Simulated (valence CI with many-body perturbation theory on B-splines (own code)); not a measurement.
## Hyperfine factors and g values of At22+

Computed by valence CI with perturbative core correlation (CI+MBPT): three valence electrons over a frozen Dirac-Fock core [Kr] 4d10 4f14, a basis of 11 s, 11 p, 10 d, 8 f, 5 g, 2 h functions for each j, with the one-electron correlation potential Σ1, the two-electron term Σ2, the three-electron term Σ3, Breit, model QED; selected CI, second order for the rest, scaled by the run's own slope (own B-spline code, finite nucleus).

No measured levels were compared; by estimate levels hold to about 250 cm⁻¹ or 0.2 % of their energy and the worst to 1 %, as in measured heavy ions of charge 2 to 7. The list stops below the first excitations out of the core.

A/g_I is the dipole constant over the nuclear g factor μ/I (μ in nuclear magnetons, uniformly magnetised nucleus), B/Q the quadrupole constant per barn. Both hold the static response of the core; the bare values leave it out. Large factors of s and p1/2 electrons are usually good to 5 to 10 %; those of open d and f shells near neutrality can be off by tens of per cent, and small factors of p3/2, d and f electrons come from cancelling terms and can be off by a factor of two or in sign, in half-filled shells by more. B is blank for J = 1/2, where it vanishes, and for nearly pure S terms. Energies count from the lowest level.

Levels are named by their leading jj configuration (3d3/2^4 stands for four electrons in 3d with j = 3/2), which in mixed levels can hold well under half, so a name can repeat and another be missing.

```tsv
Level	E (cm⁻¹)	g	A/g_I (MHz)	A/g_I bare	B/Q (MHz/b)	B/Q bare
(5s^2 5p1/2) J=1/2	0	0.663	226000	216000		
(5s^2 5p3/2) J=3/2	323330	1.332	19600	17800	42100	39500
(5s 5p1/2^2) J=1/2	420990	2.230	693000	661000		
(5s 5p1/2 5p3/2) J=3/2	692330	1.665	163000	155000	34500	32400
```

A run of the calculation behind this took 94 s (wall time) on one thread of Arm Neoverse V2. The host was shared with other jobs, which can slow a run.
